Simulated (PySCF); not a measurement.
Intended: C₂H₉BN₂O, singlet, geometry from GFN2-xTB, CASSCF(8,7)/STO-3G (PySCF).

Input for PySCF:
```python
from pyscf import gto, scf, mcscf
import numpy

mol = gto.Mole()
mol.atom = '''
    B    -0.457130    0.541231    0.775706
    O    -0.070214    0.168677   -0.490105
    C     0.740549   -0.950104   -0.734515
    C     0.979092   -1.078724   -2.234720
    H     1.704673   -0.841886   -0.214467
    H     0.253250   -1.862405   -0.357759
    H     1.467753   -0.183264   -2.609064
    H     1.606501   -1.942091   -2.440973
    H     0.029945   -1.194209   -2.751012
    N    -1.272896    1.689677    0.859523
    H    -1.547296    2.195079    0.039520
    H    -1.624949    2.070076    1.716328
    N    -0.081783   -0.157342    1.948967
    H    -0.372074    0.126909    2.864942
    H     0.494467   -0.977162    1.950773
'''
mol.basis = 'sto-3g'
mol.charge = 0
mol.spin = 0
mol.verbose = 4
mol.build()

mf = scf.RHF(mol)
mf.kernel()
mc = mcscf.CASSCF(mf, 40, 8)
mc.fix_spin_(ss=0.0)
mc.kernel()
occ = numpy.linalg.eigvalsh(mc.fcisolver.make_rdm1(mc.ci, mc.ncas, mc.nelecas))[::-1]
ss = mc.fcisolver.spin_square(mc.ci, mc.ncas, mc.nelecas)[0]
print('natural occupations', occ.round(4), ' <S^2>', round(ss, 4))
```

The log (banner, timings and long lists left out):

```

******** <class 'pyscf.scf.hf.RHF'> ********
method = RHF
initial guess = minao
damping factor = 0
level_shift factor = 0
DIIS = <class 'pyscf.scf.diis.CDIIS'>
diis_start_cycle = 1
diis_space = 8
diis_damp = 0
SCF conv_tol = 1e-09
SCF conv_tol_grad = None
SCF max_cycles = 50
direct_scf = True
direct_scf_tol = 1e-13
Set gradient conv threshold to 3.16228e-05
Initial guess from minao.
init E= -287.075635419031
  HOMO = -0.246256612031022  LUMO = 0.27908503486963  gap/eV = 14.29527
cycle= 1 E= -285.781271543479  delta_E= 1.29  |g|= 0.538  |ddm|= 4.66
  HOMO = -0.204998271891233  LUMO = 0.476709683429792  gap/eV = 18.55022
cycle= 2 E= -285.878306622351  delta_E= -0.097  |g|= 0.136  |ddm|= 0.857
  HOMO = -0.287779800063662  LUMO = 0.443090328670679  gap/eV = 19.88799
cycle= 3 E= -285.883944421573  delta_E= -0.00564  |g|= 0.028  |ddm|= 0.192
  HOMO = -0.296405591702267  LUMO = 0.433633573197106  gap/eV = 19.86538
cycle= 4 E= -285.884291627959  delta_E= -0.000347  |g|= 0.0051  |ddm|= 0.0527
  HOMO = -0.294241938907374  LUMO = 0.435160360064027  gap/eV = 19.84805
cycle= 5 E= -285.884303207311  delta_E= -1.16e-05  |g|= 0.00119  |ddm|= 0.00998
  HOMO = -0.294315920843721  LUMO = 0.435590694730301  gap/eV = 19.86177
cycle= 6 E= -285.884304100014  delta_E= -8.93e-07  |g|= 0.0003  |ddm|= 0.00255
  HOMO = -0.294417516583895  LUMO = 0.435464515114933  gap/eV = 19.86110
cycle= 7 E= -285.884304160106  delta_E= -6.01e-08  |g|= 4.01e-05  |ddm|= 0.000805
  HOMO = -0.294421744163294  LUMO = 0.435462939160909  gap/eV = 19.86117
cycle= 8 E= -285.884304161207  delta_E= -1.1e-09  |g|= 7.17e-06  |ddm|= 0.000109
  HOMO = -0.294422943818341  LUMO = 0.435462971518312  gap/eV = 19.86121
cycle= 9 E= -285.884304161243  delta_E= -3.6e-11  |g|= 2.2e-06  |ddm|= 1.76e-05
  HOMO = -0.294422680803908  LUMO = 0.435462976128889  gap/eV = 19.86120
Extra cycle  E= -285.884304161244  delta_E= -7.96e-13  |g|= 9.21e-07  |ddm|= 4.61e-06
converged SCF energy = -285.884304161244
Traceback (most recent call last):
  File "input.py", line 32, in <module>
  File "site-packages/pyscf/mcscf/mc1step.py", line 870, in kernel
  File "site-packages/pyscf/mcscf/casci.py", line 878, in check_sanity
AssertionError
```

Q: Find the mistake and give the fix.

A: The active space reaches past the basis. The run stops with an error: `AssertionError`. Mend: 7 orbitals.
```diff
 mf.kernel()
-mc = mcscf.CASSCF(mf, 40, 8)
+mc = mcscf.CASSCF(mf, 7, 8)
 mc.fix_spin_(ss=0.0)
```
The mended run converges to -285.93191 Eh.
